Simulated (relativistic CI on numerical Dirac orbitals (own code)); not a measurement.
Slater and spin-orbit integrals, Cf⁶²⁺

These numbers are calculated, not measured: Dirac-Coulomb-Breit CI, separate exchange-only KLI orbitals for each configuration, QED by a radiative potential, unscaled Slater integrals (own radial code, finite nucleus).

Slater integrals F^k, G^k are unscaled and averaged over j, outside the closed core [Ar] 3d10; ζ comes from projecting the Hamiltonian with its Breit term on Σ l·s of the shell.

- 4s2.4p5.4d: ζ(4p) = 2.3051e+06, F^2(4p,4d) = 357930, G^1(4p,4d) = 437730, G^3(4p,4d) = 281340, ζ(4d) = 272810 cm⁻¹; <r>(4p) = 0.2765, <r^2>(4p) = 0.08704, <r>(4d) = 0.2757, <r^2>(4d) = 0.08714 (bohr units).
- 4s2.4p5.4f: ζ(4p) = 2.3005e+06, F^2(4p,4f) = 367390, G^2(4p,4f) = 272130, G^4(4p,4f) = 204510, ζ(4f) = 59002 cm⁻¹; <r>(4p) = 0.2767, <r^2>(4p) = 0.08713, <r>(4f) = 0.2511, <r^2>(4f) = 0.0709 (bohr units).
- 4s.4p6.4d: G^2(4s,4d) = 356480, ζ(4d) = 273740 cm⁻¹; <r>(4s) = 0.2641, <r^2>(4s) = 0.07875, <r>(4d) = 0.2758, <r^2>(4d) = 0.08714 (bohr units).

Averages of the first 10 configurations, taken without configuration mixing, which lowers the lowest level and can move excited configurations by several eV; other configurations of the list can lie among them:

| Configuration | Parity | States | Average energy above the lowest level (eV) |
| --- | --- | --- | --- |
| 4s2.4p6 | even | 1 | 0.3 |
| 4s2.4p5.4d | odd | 60 | 443.9 |
| 4s2.4p5.4f | even | 84 | 783.3 |
| 4s.4p6.4d | even | 20 | 921.0 |
| 4s.4p6.4f | odd | 28 | 1260.6 |
| 4s2.4p5.5s | odd | 12 | 1587.0 |
| 4p6.4d.4f | odd | 140 | 2185.0 |
| 4p6.4d2 | even | 45 | 1848.7 |
| 4p5.4d3 | odd | 720 | 2287.8 |
| 4p5.4d2.4f | even | 3780 | 2620.5 |

Run time: the calculation behind this took 2 s on one thread of Arm Neoverse N1. The host was shared, so the time is rough.
